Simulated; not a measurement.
System: CH$_{7}$ClNSi$_{2}$, charge 0, multiplicity 2. It need not be the lowest isomer of its formula. 
Coordinates optimised at B3LYP-D3(BJ)/def2-TZVP:
SMILES: C[Si@H](Cl)N[SiH2]
```xyz
12

Si     0.5473     0.3433    -0.6078
C      1.3800    -1.3126    -0.6762
Cl     1.3355     1.3964     1.0085
N     -1.1607     0.1660    -0.4559
Si    -2.1026    -1.1154     0.2503
H      0.8274     1.1862    -1.7862
H      1.0005    -1.9032    -1.5120
H      2.4555    -1.1795    -0.8029
H      1.2175    -1.8743     0.2447
H     -1.6811     1.0231    -0.6019
H     -1.4392    -2.4050    -0.0805
H     -3.4650    -1.0634    -0.3514
```
Charge 0, spin multiplicity 2.

Basis-set convergence of Hartree-Fock and MP2 correlation energies (hartree) with the program. Valence correlation only, unless marked. Open shells are spin-unrestricted. No spin-orbit coupling. No relativistic terms.

```csv
basis,functions,E(HF),"E(corr, MP2)"
cc-pV(D+d)Z,132,-1133.85918,-0.63136
cc-pV(T+d)Z,275,-1133.93844,-0.80225
cc-pV(Q+d)Z,512,-1133.95610,-0.86506
```

Extrapolating the two largest sets (X = 3 and 4) as X^-3: E(corr) = (64·(-0.86506) - 27·(-0.80225))/37 = -0.9109 Eh, an estimate of the basis-set limit. The largest set recovers 95.0 % of it, the smallest 69.3 %.
